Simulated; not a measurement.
An input meant for cyclo-(Me2SnCH2)2 (C6H16Sn2) (charge 0, singlet; atoms displaced at random, 0.08 Å in each coordinate).

```yaml
crystal:
  periodic: [false, false, false]
  atoms:
    - {symbol: Sn, position_ang: [1.300807, 0.356470, -0.887280]}
    - {symbol: C, position_ang: [1.848695, 2.317023, -1.557940]}
    - {symbol: C, position_ang: [2.745418, -0.968977, -1.551396]}
    - {symbol: C, position_ang: [0.846473, 0.412623, 1.446995]}
    - {symbol: Sn, position_ang: [-1.230935, -0.387818, 0.912480]}
    - {symbol: C, position_ang: [-2.760109, 1.168066, 1.556729]}
    - {symbol: C, position_ang: [-1.742701, -2.427308, 1.454296]}
    - {symbol: C, position_ang: [-0.720348, -0.183053, -1.282455]}
    - {symbol: H, position_ang: [2.743040, 2.621377, -1.240612]}
    - {symbol: H, position_ang: [0.885705, 2.927578, -1.215569]}
    - {symbol: H, position_ang: [1.684678, 2.317721, -2.611740]}
    - {symbol: H, position_ang: [2.750935, -1.156333, -2.730624]}
    - {symbol: H, position_ang: [2.624888, -2.131870, -1.053897]}
    - {symbol: H, position_ang: [3.662633, -0.547866, -1.110153]}
    - {symbol: H, position_ang: [1.318522, -0.526207, 1.869256]}
    - {symbol: H, position_ang: [0.907801, 1.174029, 1.780495]}
    - {symbol: H, position_ang: [-2.467056, 2.157531, 1.236476]}
    - {symbol: H, position_ang: [-3.776697, 0.745204, 1.068795]}
    - {symbol: H, position_ang: [-2.900948, 1.099943, 2.552885]}
    - {symbol: H, position_ang: [-1.779130, -2.402764, 2.630677]}
    - {symbol: H, position_ang: [-2.598343, -2.687827, 1.418912]}
    - {symbol: H, position_ang: [-0.993397, -3.147796, 1.139976]}
    - {symbol: H, position_ang: [-0.938275, -1.515291, -1.790390]}
    - {symbol: H, position_ang: [-1.455548, 0.475552, -2.007866]}
basis:
  gaussian: {orbitals: def2-mTZVPP, final_grid: {core_spheres: 1, valence_spheres: 1, degree: 3}}
hamiltonian: {xc: {name: wB97M-V}}
scf: {lower_state_search: off}
output: {forces: true}
```

```sh
$ dft run in.yaml --threads 2 --pin off --events-out ev --progress --plain --max-ram 32768MiB --backend cuda --devices 0, --max-vram 18GiB
```

It prints (some lines left out):

```
Functional definition: wB97M-V
2687 factors; integrals over basis functions are off by at most 1.3e-3 eV
622 factors; integrals over basis functions are off by at most 6.0e-6 eV
mean field evaluation 1: about -18120.6959 eV, gradient 7.7e1 eV
mean field evaluation 2: about -18125.0161 eV, gradient 6.2e1 eV
mean field evaluation 4: about -18134.2786 eV, gradient 2.7e0 eV
mean field evaluation 8: about -18140.6486 eV, gradient 1.4e2 eV
mean field evaluation 16: about -18161.0189 eV, gradient 1.1e-1 eV
mean field -18161.01896092 eV, -667.4051368331 hartree, gradient 6.8e-6 eV, S^2 0.000000; 0 other end points of the search recorded, 0 dependent functions left out
reference -18161.01939700 eV, -667.4051528585 hartree; 48, 48 occupied and 218, 218 virtual orbitals, 2687 factors
Total energy: -18161.01939700 eV, -667.4051528585 hartree
Atom 0 at     1.300807     0.356470    -0.887280 Å, force     0.999465     0.152528    -1.120000 eV/Å
Atom 1 at     1.848695     2.317023    -1.557940 Å, force    -2.419730     1.562776    -3.470969 eV/Å
Atom 2 at     2.745418    -0.968977    -1.551396 Å, force     1.995126    -2.241924    -0.167874 eV/Å
Atom 3 at     0.846473     0.412623     1.446995 Å, force    -3.385141   -19.640990    -9.879993 eV/Å
Atom 4 at    -1.230935    -0.387818     0.912480 Å, force    -0.020716    -0.189781     0.604485 eV/Å
Atom 5 at    -2.760109     1.168066     1.556729 Å, force    -1.858097    -1.606847    -1.726225 eV/Å
Atom 6 at    -1.742701    -2.427308     1.454296 Å, force     7.877487     2.094974     3.494643 eV/Å
Atom 7 at    -0.720348    -0.183053    -1.282455 Å, force    -1.281889    -1.066162    -0.510825 eV/Å
Atom 8 at     2.743040     2.621377    -1.240612 Å, force    -2.526054    -1.346522     0.917361 eV/Å
Atom 9 at     0.885705     2.927578    -1.215569 Å, force     3.938991    -2.385149    -0.574364 eV/Å
Atom 10 at     1.684678     2.317721    -2.611740 Å, force    -1.012294    -1.303364     4.640148 eV/Å
Atom 11 at     2.750935    -1.156333    -2.730624 Å, force    -1.401095     1.206783     5.139646 eV/Å
Atom 12 at     2.624888    -2.131870    -1.053897 Å, force     0.995751     4.696142    -2.485206 eV/Å
Atom 13 at     3.662633    -0.547866    -1.110153 Å, force    -4.534510    -2.104933    -0.076297 eV/Å
Atom 14 at     1.318522    -0.526207     1.869256 Å, force    -2.679782     4.602832    -3.746112 eV/Å
Atom 15 at     0.907801     1.174029     1.780495 Å, force     3.210111    15.056554     9.706156 eV/Å
Atom 16 at    -2.467056     2.157531     1.236476 Å, force    -2.337673    -3.292035     1.672610 eV/Å
Atom 17 at    -3.776697     0.745204     1.068795 Å, force     5.319828     2.524512     0.661607 eV/Å
Atom 18 at    -2.900948     1.099943     2.552885 Å, force     1.371719     0.143462    -2.532196 eV/Å
Atom 19 at    -1.779130    -2.402764     2.630677 Å, force     2.610873     0.561085    -5.272591 eV/Å
Atom 20 at    -2.598343    -2.687827     1.418912 Å, force    -4.511950    -0.692805    -1.341130 eV/Å
Atom 21 at    -0.993397    -3.147796     1.139976 Å, force    -4.167625     1.888715     1.804344 eV/Å
Atom 22 at    -0.938275    -1.515291    -1.790390 Å, force     1.238679     3.854364     1.894114 eV/Å
Atom 23 at    -1.455548     0.475552    -2.007866 Å, force     2.578527    -2.474215     2.368667 eV/Å
Dipole moment:    -0.078241    -0.112054    -0.109800 e Å
Checks for a lower state left out: stability, starts, cluster_reference, orbital_swaps, neighbouring_geometries, increment
```

In this input the integration grid is far too coarse. The calculation finished and met its thresholds. The result belongs to that input, not to the species as meant.

In the def2 sets Sn takes a core potential; there is no spin–orbit coupling.

The run behind this (24 atoms in its input) needed 4.2 s of wall time on one NVIDIA H100 GPU, with 2 threads of AMD EPYC 7R13. The host and GPU were shared, so the time is rough. The program was a development build.
